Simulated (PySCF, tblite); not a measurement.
Isomers of C6H13P, one GFN2-xTB conformer each. Single-point energies are computed at PBE0/pcSseg-1 (PySCF, gas phase, no added dispersion term), electronic only.

```tsv
SMILES	GFN2-xTB relative energy (kJ/mol)
C[C@@H]1CC[C@@H](C)P1	0.0
C1CCCPCC1	15.8
CC(C)C1CPC1	45.9
CCP1CCCC1	6.0
C=C(C)PC(C)C	113.4
```

Conformers: `[CH3:1][C@@H:2]1[CH2:3][CH2:4][C@@H:5]([CH3:6])[PH:7]1` with C1–C2–C3–C4 -152°, C2–C3–C4–C5 49°, C3–C4–C5–C6 -169°, C4–C5–P7–C2 24°; `[CH2:1]1[CH2:2][CH2:3][CH2:4][PH:5][CH2:6][CH2:7]1` with C7–C1–C2–C3 -101°, C1–C2–C3–C4 54°, C2–C3–C4–P5 36°, C3–C4–P5–C6 -89°; `[CH3:1][CH:2]([CH3:3])[CH:4]1[CH2:5][PH:6][CH2:7]1` with C1–C2–C4–C5 174°, C2–C4–C5–P6 -143°, C4–C5–P6–C7 17°, C5–P6–C7–C4 -17°, C2–C4–C7–P6 143°; `[CH3:1][CH2:2][P:3]1[CH2:4][CH2:5][CH2:6][CH2:7]1` with C1–C2–P3–C4 -172°, C2–P3–C4–C5 85°, P3–C4–C5–C6 39°, C4–C5–C6–C7 -50°, C5–C6–C7–P3 37°; `[CH2:1]=[C:2]([CH3:3])[PH:4][CH:5]([CH3:6])[CH3:7]` with C1–C2–P4–C5 111°, C2–P4–C5–C6 -50°.

**Question.** What does PBE0/pcSseg-1 give for the same structures?

**Answer.** 
| SMILES | PBE0/pcSseg-1 E (Eh) | PBE0/pcSseg-1 (kJ/mol) | GFN2-xTB (kJ/mol) | point group |
| --- | --- | --- | --- | --- |
| CCP1CCCC1 | -577.35850 | 0.0 | 6.0 | C1 |
| C[C@@H]1CC[C@@H](C)P1 | -577.35510 | 8.9 | 0.0 | C1 |
| C1CCCPCC1 | -577.34851 | 26.2 | 15.8 | C1 |
| CC(C)C1CPC1 | -577.33294 | 67.1 | 45.9 | Cs |
| C=C(C)PC(C)C | -577.32311 | 92.9 | 113.4 | C1 |

GFN2-xTB puts C[C@@H]1CC[C@@H](C)P1 lowest instead; measured from each level's own lowest isomer, the values differ by up to 21.2 kJ/mol (CC(C)C1CPC1: 45.9 against 67.1). As drawn, the highest has a C=C bond outside aromatic rings, which the lowest lacks. Neighbours about 10 kJ/mol apart or less (CCP1CCCC1 and C[C@@H]1CC[C@@H](C)P1) can change places with a better method, another conformer or zero-point energy.

**Question.** Which frontier levels, dipoles and rotational constants go with these structures?

**Answer.** 
```json
{"SMILES": "CCP1CCCC1", "HOMO (eV, PBE0/pcSseg-1)": "-6.39", "LUMO (eV)": "1.12", "dipole (D)": "1.46", "A, B, C (MHz)": "3769, 1509, 1361"}
{"SMILES": "C[C@@H]1CC[C@@H](C)P1", "HOMO (eV, PBE0/pcSseg-1)": "-6.79", "LUMO (eV)": "0.80", "dipole (D)": "1.47", "A, B, C (MHz)": "3719, 1661, 1264"}
{"SMILES": "C1CCCPCC1", "HOMO (eV, PBE0/pcSseg-1)": "-6.68", "LUMO (eV)": "0.93", "dipole (D)": "1.34", "A, B, C (MHz)": "2545, 2365, 1439"}
{"SMILES": "CC(C)C1CPC1", "HOMO (eV, PBE0/pcSseg-1)": "-6.66", "LUMO (eV)": "0.59", "dipole (D)": "1.47", "A, B, C (MHz)": "4502, 1269, 1052"}
{"SMILES": "C=C(C)PC(C)C", "HOMO (eV, PBE0/pcSseg-1)": "-6.54", "LUMO (eV)": "0.08", "dipole (D)": "1.32", "A, B, C (MHz)": "3416, 1326, 1260"}
```

**Question.** What happens when harmonic zero-point energies from GFN2-xTB frequencies are added?

**Answer.** 
```tsv
SMILES	ZPE (kJ/mol)	electronic (kJ/mol)	with ZPE (kJ/mol)
CCP1CCCC1	463.6	0.0	0.0
C[C@@H]1CC[C@@H](C)P1	460.4	8.9	5.7
C1CCCPCC1	464.3	26.2	26.9
CC(C)C1CPC1	458.4	67.1	61.9
C=C(C)PC(C)C	449.0	92.9	78.2
```

The zero-point energies span 15.3 kJ/mol. The order is unchanged.

Wall time of the runs with 20 atoms in the input, where recorded: PBE0/pcSseg-1 NMR shielding in PySCF (5 runs), 27 to 87 s each. They ran on one thread of various Arm Neoverse processors (where recorded). The times give a sense of scale. Some hosts were shared, so the times are rough.
